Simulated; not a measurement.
Compare A (`C[SiH2]N[SiH2]F`) with its isomer B (`N[SiH](F)C[SiH3]`).

Calculated with an electronic-structure code (gas phase, PBE0-D4/def2-TZVP geometries, no zero-point term in ΔE). CCSD(T)/CBS adds triple-zeta CCSD(T) − MP2 to the extrapolated MP2 energy (def2 sets, frozen cores). DFT in def2-TZVPP. B3LYP here is the variant with VWN-RPA as its local correlation; programs differ in this. One conformer a species, not always the lowest.

A:

```xyz
13

C    -1.5241   -0.6446   -1.3567
Si    0.2650   -0.6393   -0.8340
N     0.6834    0.7450    0.1298
Si    0.9631    0.8125    1.8092
F    -0.3910    0.9785    2.6523
H    -2.1823   -0.6424   -0.4849
H    -1.7596    0.2341   -1.9628
H    -1.7471   -1.5324   -1.9549
H     1.1259   -0.6717   -2.0488
H     0.5652   -1.8219    0.0149
H     0.6441    1.6392   -0.3406
H     1.7862    2.0027    2.1237
H     1.5712   -0.4598    2.2527
```

B:

```xyz
13

N    -0.200   -1.838    0.547
Si   -0.427   -0.922   -0.867
F     0.107   -1.652   -2.196
C     0.476    0.688   -0.710
Si    0.133    1.605    0.888
H     0.689   -1.884    1.017
H    -0.766   -2.646    0.747
H    -1.885   -0.761   -1.071
H     0.200    1.322   -1.560
H     1.554    0.509   -0.794
H    -1.329    1.661    1.158
H     0.801    0.920    2.025
H     0.648    2.999    0.817
```

(1) Which isomer does CCSD(T)/CBS put lower? Give the gap. (Best estimate.)

(2) Give E(B) − E(A) in kJ/mol with B3LYP-D4, HF/def2-TZVPP, PBE0-D4, PBE-D4, CCSD(T)/def2-TZVPP, MP2/def2-TZVPP, ωB97M-V. (An estimate is asked.)

Largest T1 diagnostic: 0.011.

Results:

(1) The program gave: A, by 45.5 kJ/mol.

(2) The program gave: B3LYP-D4 45.8, HF/def2-TZVPP 56.4, PBE0-D4 39.1, PBE-D4 37.3, CCSD(T)/def2-TZVPP 45.2, MP2/def2-TZVPP 46.8, ωB97M-V 42.4. None reverses the order clearly.

In def2-TZVPP, CCSD(T) changes the Hartree–Fock value by −11.2 kJ/mol (the triples alone add −1.3 kJ/mol) and MP2 changes it by −9.6 kJ/mol.

Wall-clock times of runs on species here (13 atoms): PBE-D4/def2-TZVPP single point (2 runs), 2.8 to 3.3 s each; PBE0-D4/def2-TZVPP single point (2 runs), 3.3 to 3.9 s each; B3LYP-D4/def2-TZVPP single point (2 runs), 5.5 to 6.5 s each; wB97M-V/def2-TZVPP single point (2 runs), 13 to 16 s each; PBE0-D4/def2-TZVP relaxation (2 runs), 43 to 47 s each; CCSD(T)/def2-TZVPP single point (2 runs), 3.8 to 4.8 min each. They ran on 4 threads of Arm Neoverse V1 or Arm Neoverse V2. The hosts were shared, so the times are rough. The program was a development build.
